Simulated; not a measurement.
Calculated with an electronic-structure code (gas phase, PBE0-D4/def2-TZVP geometries, no zero-point term in ΔE). CCSD(T)/CBS adds triple-zeta CCSD(T) − MP2 to the extrapolated MP2 energy (def2 sets, frozen cores). Functionals use def2-TZVPP. Elements past krypton have def2 core potentials. For Sn outer-core shells are correlated without core-valence functions, which leaves a few kJ/mol of doubt a bond.

Reaction (formal exchange of groups at a C–C bond): `Cc1cccc(C)n1` + `[CH3][SnH]([CH3])[CH3]` → tetramethyltin + `Cc1ccccn1`

(1) Is it downhill or uphill in electronic energy at CCSD(T)/CBS, and by how much? (An estimate is asked.)

(2) What do these levels give: CAM-B3LYP-D4, ωB97M-V, PBE-QIDH, revPBE, BLYP, r2SCAN, r2SCANh, CCSD/def2-SVP, HF/def2-TZVPP, MP2/def2-TZVPP, CCSD(T)/def2-TZVPP, HF/CBS(def2)? (Estimate.)

Largest T1 diagnostic among the species: 0.012.

Results:

(1) The program gave: Downhill: ΔE = -3.9 kcal/mol.

(2) The calculation gave: CAM-B3LYP-D4 -1.5, ωB97M-V -2.3, PBE-QIDH -2.1, revPBE -2.7, BLYP -2.7, r2SCAN -1.9, r2SCANh -1.9, CCSD/def2-SVP 0.7, HF/def2-TZVPP -1.4, MP2/def2-TZVPP -3.7, CCSD(T)/def2-TZVPP -3.1, HF/CBS(def2) -1.5 kcal/mol.

Leaving LDA and LC-ωPBE aside and taking each functional with its dispersion term where it has one, the values, not all of them listed here, spread over 2.9 kcal/mol, from B2PLYP to B97M-V. LDA lies +2.8 kcal/mol from PBE without D4. In def2-TZVPP, CCSD(T) changes the Hartree–Fock value by −1.6 kcal/mol (the triples alone add −0.1 kcal/mol) and MP2 changes it by −2.3 kcal/mol.

Wall-clock times of runs on species here (14 to 17 atoms): PBE0-D4/def2-TZVPP single point (4 runs), 2.4 to 6 s each on 2 to 4 threads, plus one NVIDIA H100 GPU for 3 of the runs; PBE0-D4/def2-TZVP vibrational analysis (2 runs), 1.9 to 3.5 min each on 2 to 4 threads, plus one NVIDIA H100 GPU for one of the runs. The processor was AMD EPYC 7R13 (where recorded). Some hosts and some GPUs were shared with other jobs. The program was a development build.
